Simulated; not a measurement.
All-electron atom: Ce2+ in [Xe] 4f2.

All-electron calculation, scalar-relativistic Kohn-Sham, XLYP, spin-polarised, spherical densities, finite nucleus; open shells are filled with parallel spins first (spin-orbit coupling, left out, can overturn this in heavy ions); Fermi nuclear charge, rms radius 4.8771 fm. Program: a radial shooting solver on a logarithmic mesh with Libxc functionals.

Energy parts (eV):
part                      energy
total                 -241117.03
kinetic                255546.87
electron-nucleus      -583639.64
Hartree                 92708.43
exchange-correlation    -5732.69

Orbitals (lengths in bohr, moments of r in powers of bohr; r(max) is where P^2 peaks; r(90%) holds 90 % of the orbital's charge):
[
 {"orbital": "1s down", "occ.": "1", "eigenvalue (eV)": "-40281.51", "<1/r>": "63.34", "<r^4>": "1.775e-06", "r(max)": "0.01574", "r(90%)": "0.0443"},
 {"orbital": "1s up", "occ.": "1", "eigenvalue (eV)": "-40281.51", "<1/r>": "63.34", "<r^4>": "1.775e-06", "r(max)": "0.01574", "r(90%)": "0.0443"},
 {"orbital": "2s up", "occ.": "1", "eigenvalue (eV)": "-6454.557", "<1/r>": "14.60", "<r^4>": "0.0002929", "r(max)": "0.08906", "r(90%)": "0.163"},
 {"orbital": "2s down", "occ.": "1", "eigenvalue (eV)": "-6454.556", "<1/r>": "14.60", "<r^4>": "0.0002929", "r(max)": "0.08906", "r(90%)": "0.163"},
 {"orbital": "2p down", "occ.": "3", "eigenvalue (eV)": "-5782.022", "<1/r>": "13.83", "<r^4>": "0.0002143", "r(max)": "0.07166", "r(90%)": "0.150"},
 {"orbital": "2p up", "occ.": "3", "eigenvalue (eV)": "-5782.022", "<1/r>": "13.83", "<r^4>": "0.0002143", "r(max)": "0.07166", "r(90%)": "0.150"},
 {"orbital": "3s up", "occ.": "1", "eigenvalue (eV)": "-1393.332", "<1/r>": "5.299", "<r^4>": "0.01191", "r(max)": "0.2546", "r(90%)": "0.409"},
 {"orbital": "3s down", "occ.": "1", "eigenvalue (eV)": "-1392.908", "<1/r>": "5.301", "<r^4>": "0.01190", "r(max)": "0.2546", "r(90%)": "0.409"},
 {"orbital": "3p up", "occ.": "3", "eigenvalue (eV)": "-1179.417", "<1/r>": "5.018", "<r^4>": "0.01245", "r(max)": "0.2492", "r(90%)": "0.414"},
 {"orbital": "3p down", "occ.": "3", "eigenvalue (eV)": "-1178.995", "<1/r>": "5.020", "<r^4>": "0.01243", "r(max)": "0.2492", "r(90%)": "0.414"},
 {"orbital": "3d up", "occ.": "5", "eigenvalue (eV)": "-875.3846", "<1/r>": "4.761", "<r^4>": "0.01034", "r(max)": "0.2051", "r(90%)": "0.396"},
 {"orbital": "3d down", "occ.": "5", "eigenvalue (eV)": "-875.0552", "<1/r>": "4.762", "<r^4>": "0.01032", "r(max)": "0.2051", "r(90%)": "0.396"},
 {"orbital": "4s up", "occ.": "1", "eigenvalue (eV)": "-286.6882", "<1/r>": "2.206", "<r^4>": "0.3086", "r(max)": "0.5934", "r(90%)": "0.918"},
 {"orbital": "4s down", "occ.": "1", "eigenvalue (eV)": "-285.3816", "<1/r>": "2.207", "<r^4>": "0.3082", "r(max)": "0.5933", "r(90%)": "0.917"},
 {"orbital": "4p up", "occ.": "3", "eigenvalue (eV)": "-217.0475", "<1/r>": "2.033", "<r^4>": "0.4072", "r(max)": "0.6198", "r(90%)": "0.985"},
 {"orbital": "4p down", "occ.": "3", "eigenvalue (eV)": "-215.7237", "<1/r>": "2.034", "<r^4>": "0.4069", "r(max)": "0.6196", "r(90%)": "0.985"},
 {"orbital": "4d up", "occ.": "5", "eigenvalue (eV)": "-116.9029", "<1/r>": "1.767", "<r^4>": "0.6971", "r(max)": "0.6540", "r(90%)": "1.13"},
 {"orbital": "4d down", "occ.": "5", "eigenvalue (eV)": "-115.5633", "<1/r>": "1.767", "<r^4>": "0.6982", "r(max)": "0.6536", "r(90%)": "1.13"},
 {"orbital": "5s up", "occ.": "1", "eigenvalue (eV)": "-50.2686", "<1/r>": "0.8590", "<r^4>": "10.44", "r(max)": "1.384", "r(90%)": "2.21"},
 {"orbital": "5s down", "occ.": "1", "eigenvalue (eV)": "-49.3477", "<1/r>": "0.8538", "<r^4>": "10.69", "r(max)": "1.389", "r(90%)": "2.23"},
 {"orbital": "5p up", "occ.": "3", "eigenvalue (eV)": "-33.3610", "<1/r>": "0.7285", "<r^4>": "20.24", "r(max)": "1.567", "r(90%)": "2.62"},
 {"orbital": "5p down", "occ.": "3", "eigenvalue (eV)": "-32.6297", "<1/r>": "0.7220", "<r^4>": "20.99", "r(max)": "1.575", "r(90%)": "2.64"},
 {"orbital": "4f up", "occ.": "2", "eigenvalue (eV)": "-13.2969", "<1/r>": "1.134", "<r^4>": "12.66", "r(max)": "0.7268", "r(90%)": "2.17"},
 {"orbital": "4f down", "occ.": "0", "eigenvalue (eV)": "-12.1607", "<1/r>": "1.113", "<r^4>": "15.72", "r(max)": "0.7277", "r(90%)": "2.28"}
]

The highest occupied level is 4f up at -13.297 eV. For comparison, the ionisation energy in NIST's Atomic Spectra Database is 20.197 eV (semi-empirical). In exact Kohn-Sham theory the highest level is minus the ionisation energy, but local and semilocal functionals leave it too shallow, through self-interaction and a potential that decays too fast; potentials with the right tail come closer. Spin moment in Bohr magnetons: 2. The spin density at the nucleus is -0.174 e/bohr^3 (1s 0.003, 2s -0.084, 3s -2.105, 4s -0.548, 5s 2.560). The density falls to 0.001 e/bohr^3 at r = 3.70 bohr.

The run behind this needed 0.33 s of wall time on one thread (processor not recorded).
